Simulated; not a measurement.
Bk, 97 electrons, occupied as [Rn] 5f9 7s1 7p1 (not the ground configuration). Method: Dirac Kohn-Sham, PBE, spin-unpolarised, spherical densities, finite nucleus; open shells are shared between the two j in proportion to 2j + 1; Fermi nuclear charge, rms radius 5.82 fm (estimated from 0.836 A^(1/3) + 0.57 fm); computed with a radial shooting solver on a logarithmic mesh with Libxc functionals.

Unscreened Slater integrals over Kohn-Sham orbitals (cm^-1). Large and small components are both included.

F0(7p3/2,7p3/2): 31974
F2(7p3/2,7p3/2): 17146
F0(7p3/2,7p1/2): 34525
G2(7p3/2,7p1/2): 17376
F0(7p3/2,5f7/2): 41731
F2(7p3/2,5f7/2): 5090.9
G2(7p3/2,5f7/2): 1282.3
G4(7p3/2,5f7/2): 1110.4
F0(7p3/2,7s1/2): 37744
G1(7p3/2,7s1/2): 17437
F0(7p1/2,7p1/2): 38074
F0(7p1/2,5f7/2): 49432
G4(7p1/2,5f7/2): 1691.7
F0(7p1/2,7s1/2): 42961
G1(7p1/2,7s1/2): 26268
F0(5f7/2,5f7/2): 159580
F2(5f7/2,5f7/2): 77150
F4(5f7/2,5f7/2): 49772
F6(5f7/2,5f7/2): 36340
F0(5f7/2,7s1/2): 65023
G3(5f7/2,7s1/2): 3942.9
F0(7s1/2,7s1/2): 51100

Time and hardware: the run behind this took 0.21 s of wall time on one thread (processor not recorded).
